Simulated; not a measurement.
Born–Oppenheimer molecular dynamics of Cl$_{2}$GaH$_{3}$ (6 atoms, charge 0, multiplicity 1). It starts at the highest image of a converged band. Of that band: Neighbouring images differ by up to 1.4 eV, so the band resolves the path poorly. A vibrational analysis at the climbing image gives one clearly imaginary mode, 1557i cm⁻¹: a first-order saddle point.

Computed with an electronic-structure code, RHF/def2-SVP.

```json
{"ensemble": "NVE (velocity Verlet)", "time step": "0.5 fs", "steps asked": "200", "starting velocities drawn for": "300 K", "seed": "9003"}
```

First frame:

```xyz
6
Properties=species:S:1:pos:R:3
Ga 0.091 -0.217 -0.053
H 0.170 0.147 1.614
Cl 2.008 0.124 -0.961
H -1.281 -0.047 -0.744
Cl 0.159 -2.381 1.195
H 0.185 -0.939 1.723
```

(1) What does the run give?

(2) What happens to the structure?

(3) How do temperature and energy run in time?

Answers

(1) The run went to its last step.

* steps done: 200
* time covered: 100 fs
* mean temperature over the second half: 1685 K
* spread of the potential energy over the second half: 25.1 meV per atom
* mean potential energy of the second half above the start: -119.4 meV per atom

The conserved energy stayed within 0.27 meV per atom of its start (net change 0.22 meV per atom), so the integration is sound. The kinetic energy rose, since the run started high on the potential surface and went downhill. It ends in pieces (ClGaH2 + ClH), so much of that is their flight and rotation, not heat. A run of 0.1 ps of so small a system gives no equilibrium averages. The orbitals stay closed-shell, which can raise the energy where a bond breaks towards radicals; this wasn't checked here.

(2) Between its relaxed ends the band would form Ga1–Cl5, H2–H6 and break Ga1–H2, Cl5–H6. These pairs go: Ga1–Cl5 2.50 → 3.78 Å, H2–H6 1.09 → 3.41 Å, Ga1–H2 1.71 → 1.51 Å, Cl5–H6 1.54 → 1.21 Å. In the last frame they stand as before the step (other bonds may differ from the relaxed reactants and products). It ends as ClGaH2 + ClH. Pairs count as bonded within 1.25 times the sum of covalent radii (0.12 Å more for H–H). This is one draw of velocities; another would differ in detail.

(3) 
```json
{"time (fs)": "0.0", "T (K)": "300", "potential energy less start (eV)": "0.000", "conserved less start (meV/atom)": "0.00"}
{"time (fs)": "5.0", "T (K)": "167", "potential energy less start (eV)": "0.069", "conserved less start (meV/atom)": "0.08"}
{"time (fs)": "10.0", "T (K)": "377", "potential energy less start (eV)": "-0.040", "conserved less start (meV/atom)": "-0.03"}
{"time (fs)": "15.0", "T (K)": "807", "potential energy less start (eV)": "-0.263", "conserved less start (meV/atom)": "-0.18"}
{"time (fs)": "20.0", "T (K)": "1068", "potential energy less start (eV)": "-0.397", "conserved less start (meV/atom)": "0.07"}
{"time (fs)": "25.0", "T (K)": "1376", "potential energy less start (eV)": "-0.556", "conserved less start (meV/atom)": "0.10"}
{"time (fs)": "30.0", "T (K)": "1380", "potential energy less start (eV)": "-0.558", "conserved less start (meV/atom)": "0.10"}
{"time (fs)": "35.0", "T (K)": "1488", "potential energy less start (eV)": "-0.613", "conserved less start (meV/atom)": "0.19"}
{"time (fs)": "40.0", "T (K)": "1245", "potential energy less start (eV)": "-0.488", "conserved less start (meV/atom)": "0.09"}
{"time (fs)": "45.0", "T (K)": "1111", "potential energy less start (eV)": "-0.419", "conserved less start (meV/atom)": "-0.04"}
{"time (fs)": "50.0", "T (K)": "956", "potential energy less start (eV)": "-0.339", "conserved less start (meV/atom)": "0.05"}
{"time (fs)": "55.0", "T (K)": "1304", "potential energy less start (eV)": "-0.521", "conserved less start (meV/atom)": "-0.23"}
{"time (fs)": "60.0", "T (K)": "1596", "potential energy less start (eV)": "-0.671", "conserved less start (meV/atom)": "-0.11"}
{"time (fs)": "65.0", "T (K)": "2000", "potential energy less start (eV)": "-0.880", "conserved less start (meV/atom)": "-0.22"}
{"time (fs)": "70.0", "T (K)": "1959", "potential energy less start (eV)": "-0.859", "conserved less start (meV/atom)": "-0.25"}
{"time (fs)": "75.0", "T (K)": "1640", "potential energy less start (eV)": "-0.693", "conserved less start (meV/atom)": "-0.04"}
{"time (fs)": "80.0", "T (K)": "1814", "potential energy less start (eV)": "-0.784", "conserved less start (meV/atom)": "-0.19"}
{"time (fs)": "85.0", "T (K)": "1845", "potential energy less start (eV)": "-0.799", "conserved less start (meV/atom)": "0.01"}
{"time (fs)": "90.0", "T (K)": "1825", "potential energy less start (eV)": "-0.788", "conserved less start (meV/atom)": "0.07"}
{"time (fs)": "95.0", "T (K)": "1832", "potential energy less start (eV)": "-0.791", "conserved less start (meV/atom)": "0.08"}
{"time (fs)": "100.0", "T (K)": "1827", "potential energy less start (eV)": "-0.788", "conserved less start (meV/atom)": "0.22"}
```

The run took 4.8 min on 1 thread of Arm Neoverse V1 (shared host), peak memory 0.16 GiB.
